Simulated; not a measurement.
Series AsX3: PBE0-D4/def2-SVP single points on relaxed structures, gas phase. Binding counts from free atoms in the multiplicity of their measured ground term, without zero-point energy. The structures are stationary points that may keep the symmetry of their start.

Q: Estimate the order by LUMO (eV), lowest first.
A. As(iPr)3 (C9H21As) (singlet)
B. AsH3 (singlet)
C. As(SMe)3 (C3H9AsS3) (singlet)
D. AsMe3 (C3H9As) (singlet)
E. As(OEt)3 (C6H15AsO3) (singlet)
F. As(NMe2)3 (C6H18AsN3) (singlet)

A: C (-0.74), E (0.38), B (0.76), F (0.86), A (1.11), D (1.46).

In full:

| species | atoms | state | geometry | HOMO (eV) | LUMO (eV) | gap (eV) | binding per atom (eV) | point group (within 0.1 Å) |
| --- | --- | --- | --- | --- | --- | --- | --- | --- |
| AsH3 | 4 | singlet | PBE-D4/def2-TZVP | -7.83 | 0.76 | 8.59 | 2.33 | C3v |
| AsMe3 (C3H9As) | 13 | singlet | B3LYP-D4/def2-SVP | -6.48 | 1.46 | 7.93 | 3.74 | C3v |
| As(SMe)3 (C3H9AsS3) | 16 | singlet | PBE-D4/def2-SVP | -6.32 | -0.74 | 5.58 | 3.60 | C3 |
| As(OEt)3 (C6H15AsO3) | 25 | singlet | r2SCAN-D4/def2-SVP | -7.00 | 0.38 | 7.38 | 4.05 | C3 |
| As(NMe2)3 (C6H18AsN3) | 28 | singlet | r2SCAN-D4/def2-SVP | -5.69 | 0.86 | 6.55 | 3.90 | – |
| As(iPr)3 (C9H21As) | 31 | singlet | PBE-D4/def2-SVP | -6.16 | 1.11 | 7.27 | 4.08 | C3 |

The gap (eV) runs from 5.58 (As(SMe)3) to 8.59 (AsH3).

Timing: 18 of the runs behind this (inputs of 4 to 31 atoms) took 0.3 s to 2.9 min of wall time each (median 16 s), on 2 to 6 threads of various Arm Neoverse and Intel Xeon processors. The hosts were shared, and the program was a development build.
